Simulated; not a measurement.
Results of a calculation; reference values are marked as such.
All-electron atom: Fm6+ in [Rn] 5f8. Level of theory: scalar-relativistic Kohn-Sham, PBE, spin-polarised, spherical densities, finite nucleus; open shells are filled with parallel spins first (spin-orbit coupling, left out, can overturn this in heavy ions); Fermi nuclear charge, rms radius 5.89 fm (estimated from 0.836 A^(1/3) + 0.57 fm) (a radial shooting solver on a logarithmic mesh with Libxc functionals).

Normalised radial functions P(r) = r R(r), r in bohr:

r	6s down	6p up	5f up
0.001029	0.0964	0.0037	0.0000
0.001188	0.1042	0.0046	0.0000
0.001373	0.1122	0.0058	0.0000
0.001598	0.1207	0.0074	0.0000
0.001845	0.1288	0.0092	0.0000
0.002131	0.1364	0.0115	0.0000
0.002461	0.1435	0.0143	0.0000
0.002842	0.1497	0.0178	0.0000
0.003283	0.1544	0.0222	0.0000
0.003791	0.1573	0.0275	0.0000
0.004378	0.1575	0.0339	0.0000
0.005056	0.1545	0.0418	0.0000
0.005839	0.1475	0.0511	0.0000
0.006744	0.1356	0.0623	0.0001
0.007788	0.1180	0.0754	0.0001
0.008995	0.0942	0.0904	0.0002
0.01039	0.0636	0.1073	0.0003
0.012	0.0263	0.1259	0.0005
0.01385	-0.0171	0.1454	0.0008
0.01613	-0.0676	0.1660	0.0014
0.01863	-0.1172	0.1837	0.0023
0.02151	-0.1641	0.1974	0.0037
0.02484	-0.2029	0.2042	0.0060
0.02869	-0.2269	0.2006	0.0097
0.03314	-0.2292	0.1831	0.0154
0.03827	-0.2033	0.1484	0.0240
0.0442	-0.1457	0.0947	0.0369
0.05104	-0.0575	0.0229	0.0558
0.05895	0.0533	-0.0622	0.0827
0.06808	0.1700	-0.1506	0.1198
0.07862	0.2687	-0.2271	0.1690
0.0908	0.3209	-0.2732	0.2315
0.1049	0.3016	-0.2702	0.3065
0.1211	0.1988	-0.2058	0.3903
0.1399	0.0236	-0.0813	0.4753
0.1628	-0.1963	0.0931	0.5526
0.188	-0.3720	0.2571	0.5970
0.2172	-0.4457	0.3674	0.5946
0.2508	-0.3701	0.3765	0.5286
0.2896	-0.1452	0.2612	0.3890
0.3345	0.1694	0.0383	0.1770
0.3863	0.4668	-0.2322	-0.0920
0.4461	0.6286	-0.4618	-0.3892
0.5152	0.5734	-0.5632	-0.6766
0.595	0.2934	-0.4827	-0.9135
0.6872	-0.1369	-0.2247	-1.0673
0.7936	-0.5906	0.1470	-1.1221
0.9166	-0.9413	0.5342	-1.0819
1.059	-1.1110	0.8404	-0.9661
1.222	-1.0884	1.0017	-0.8027
1.412	-0.9179	1.0016	-0.6204
1.644	-0.6598	0.8582	-0.4349
1.898	-0.4183	0.6472	-0.2847
2.192	-0.2293	0.4279	-0.1696
2.532	-0.1074	0.2465	-0.0909
2.924	-0.0422	0.1217	-0.0429
3.377	-0.0135	0.0503	-0.0174
3.9	-0.0034	0.0170	-0.0059
4.504	-0.0007	0.0046	-0.0016

6s down: eigenvalue -137.74 eV, 5 radial nodes at r = 0.0131, 0.0551, 0.142, 0.310, 0.658 bohr, <r> = 1.20 bohr, 90 % of the charge inside 1.68 bohr. 6p up: eigenvalue -100.20 eV, 4 radial nodes at r = 0.0531, 0.151, 0.342, 0.752 bohr, <r> = 1.42 bohr, 90 % of the charge inside 2.01 bohr. 5f up: eigenvalue -90.450 eV, 1 radial node at r = 0.369 bohr, <r> = 0.960 bohr, 90 % of the charge inside 1.47 bohr.

The run behind this took 0.36 s on one thread (processor not recorded).
